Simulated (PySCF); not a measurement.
C₂H₆GaNO, neutral, multiplicity 1. Atoms are numbered in the order given.

```xyz
11

Ga    -1.2151     0.2271     0.1429
H     -1.5478    -0.8176     1.2785
H     -1.8360     0.2401    -1.3172
O     -0.6433     1.8275     0.8277
H     -0.6451     2.5124     0.1357
C      3.2403    -1.4454    -0.6144
C      1.8689    -0.9876    -0.4848
N      0.7698    -0.6146    -0.3737
H      3.9302    -0.6980    -0.1745
H      3.4983    -1.5869    -1.6825
H      3.3713    -2.4088    -0.0828
```
Charge 0, spin multiplicity 1.

Geometry: PBE-D3(BJ)/def2-SVP. The structure was generated by enumeration; whether it is a known compound was not checked.

Method: PBE0/pcSseg-1 run with PySCF.

GIAO shieldings, no solvent; atoms listed in one row are averaged. δ = σ(ref) − σ: ¹H against TMS (σ = 31.56 ppm); ¹⁷O against H2O (σ = 334.2 ppm); ¹³C against TMS (σ = 186.3 ppm); ¹⁵N against NH3 (σ = 267.4 ppm), references at their B3LYP-D3(BJ)/def2-TZVP geometries, non-relativistic.

Estimate the chemical shifts. (Estimate from the structure and the level; the computed values follow.)


```
nucleus         atoms  count  δ (ppm)
-------  ------------  -----  -------
¹H                 H3      1     4.96
¹H                 H2      1     4.80
¹H       H9, H10, H11      3     2.71
¹H                 H5      1     1.15
¹⁷O                O4      1     42.0
¹³C                C7      1    127.6
¹³C                C6      1      5.5
¹⁵N                N8      1    267.8
```
